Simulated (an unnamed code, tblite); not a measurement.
Cost and result up the ladder for trans-Pt(CN)2(AsH3)2 (C₂H₆As₂N₂Pt) (13 atoms). Charge 0, multiplicity 1. Geometry: r2SCAN-D4/def2-SVP.

```xyz
13

Pt   -0.001    0.000   -0.009
C    -0.235    0.052   -2.000
N    -0.372    0.082   -3.162
As   -1.771   -1.598    0.168
H    -2.622   -1.556    1.406
H    -1.349   -3.043    0.176
H    -2.811   -1.619   -0.918
C     0.233   -0.052    1.982
N     0.370   -0.082    3.145
As    1.771    1.599   -0.168
H     2.880    1.507    0.842
H     1.368    3.039   -0.002
H     2.538    1.672   -1.459
```

The unnamed code on 4 threads of Arm Neoverse V1 on a shared host; xTB runs through tblite. Times are rough, summed over both states, and most runs start from the orbitals of an earlier one. PBE0-D4/def2-TZVP serves as the yardstick here, not as an exact answer. The other state is a doublet.

In the def2 sets Pt takes a core potential; there is no spin–orbit coupling. The xTB rows come from tblite.

Raw xTB energies of ions are shifted by several eV.

```json
{"level": "GFN2-xTB", "functions": "49", "wall time": "-", "vertical IE (eV)": "12.94", "difference from PBE0-D4/def2-TZVP (eV)": "3.53"}
{"level": "GFN1-xTB", "functions": "55", "wall time": "-", "vertical IE (eV)": "14.20", "difference from PBE0-D4/def2-TZVP (eV)": "4.80"}
{"level": "PBE-D4/def2-TZVP", "functions": "296", "wall time": "18 s", "vertical IE (eV)": "9.10", "difference from PBE0-D4/def2-TZVP (eV)": "-0.31"}
{"level": "r2SCAN-D4/def2-TZVP", "functions": "296", "wall time": "37 s", "vertical IE (eV)": "9.16", "difference from PBE0-D4/def2-TZVP (eV)": "-0.24"}
{"level": "PBE0-D4/def2-TZVP (with forces)", "functions": "296", "wall time": "59 s", "vertical IE (eV)": "9.41", "difference from PBE0-D4/def2-TZVP (eV)": "0.00"}
```
